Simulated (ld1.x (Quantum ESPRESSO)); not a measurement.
# How hard is this lanthanum (La) RRKJ potential?

ld1.x (Quantum ESPRESSO) 7.5 input, shortened:

```
&input
   title='La', zed=57., rel=1, dft='PBE', iswitch=3,
   config='[Xe] 4f0 5d1 6s1.5 6p0'
 /
 &inputp
   pseudotype=2, tm=.false., lloc=0,
   nlcc=.true., rcore=0.85
 /
4
5P  2  1   6.00   0.00  2.25  2.25  0.0
5D  3  2   1.00   0.00  2.65  2.65  0.0
4F  4  3   0.00   0.00  1.15  1.15  0.0
5S  1  0   2.00   0.00  1.85  1.85  0.0
 &test
   configts(1)='4f0 5s2 5p6 5d1 6s1.5 6p0'
 /
```

Occupied shells without a wave of their own: 6s. They enter only through the test configuration that unscreens the potential, and ld1.x also counts them in the model core charge.

The pseudo-atom Hamiltonian at the reference potential is diagonalised in spherical Bessel functions j_l(qr) that vanish at 20 bohr, with q² up to the cutoff. All-electron valence levels (Ry): 5p -1.8501, 6p -0.2427, 5d -0.4184, 4f -0.5234, 5s -3.0649, 6s -0.4369.

Q: How do the lowest levels (Ry) of each channel move with the cutoff, and are there ghosts?

A:

```
cutoff (Ry)     p #1     p #2     p #3     d #1     d #2     f #1    f #2     s #1     s #2  Σ f·Δε (mRy)
          8  -1.7873  -0.2368  -0.0380  -0.4059  -0.0537   0.0058  0.0972  -2.8039  -0.4046         973.3
         12  -1.7944  -0.2375  -0.0382  -0.4177  -0.0551   0.0056  0.0964  -2.9773  -0.4284         536.3
         15  -1.8173  -0.2395  -0.0388  -0.4178  -0.0552   0.0056  0.0961  -3.0214  -0.4367         298.2
         21  -1.8425  -0.2424  -0.0397  -0.4183  -0.0552   0.0055  0.0959  -3.0437  -0.4432          91.7
         25  -1.8489  -0.2434  -0.0400  -0.4184  -0.0552   0.0055  0.0958  -3.0443  -0.4433          51.9
         35  -1.8500  -0.2437  -0.0401  -0.4184  -0.0552   0.0055  0.0957  -3.0573  -0.4443          18.1
         45  -1.8501  -0.2437  -0.0401  -0.4184  -0.0552   0.0054  0.0954  -3.0636  -0.4452           3.2
         50  -1.8501  -0.2437  -0.0401  -0.4184  -0.0552   0.0054  0.0953  -3.0640  -0.4454           2.1
         60  -1.8501  -0.2437  -0.0401  -0.4184  -0.0552   0.0052  0.0945  -3.0642  -0.4454           1.8
         70  -1.8501  -0.2437  -0.0401  -0.4184  -0.0552   0.0048  0.0925  -3.0646  -0.4454           0.8
         90  -1.8501  -0.2437  -0.0401  -0.4184  -0.0552  -0.0132  0.0315  -3.0649  -0.4455           0.1
        400  -1.8501  -0.2437  -0.0401  -0.4184  -0.0552  -0.5235  0.0074  -3.0649  -0.4455           0.0
```

Result: no extra level below or beside the all-electron valence levels (p, d, f, s tested); 10 mRy is reached at 40 Ry and 1 mRy at 70 Ry.

The cutoffs count occupied waves only; the empty 4f level needs 160 Ry at the loose tolerance. ld1.x takes every shell without a wave as core, so the model core holds the 6s electrons as well and exchange and correlation see them twice. This cancels in the reference configuration, but the file is broken for other ones, and its errors say nothing about a proper core correction. Its largest configuration-test error is -548 meV.

Cost: the run behind this took 2.3 s on one thread (processor not recorded).
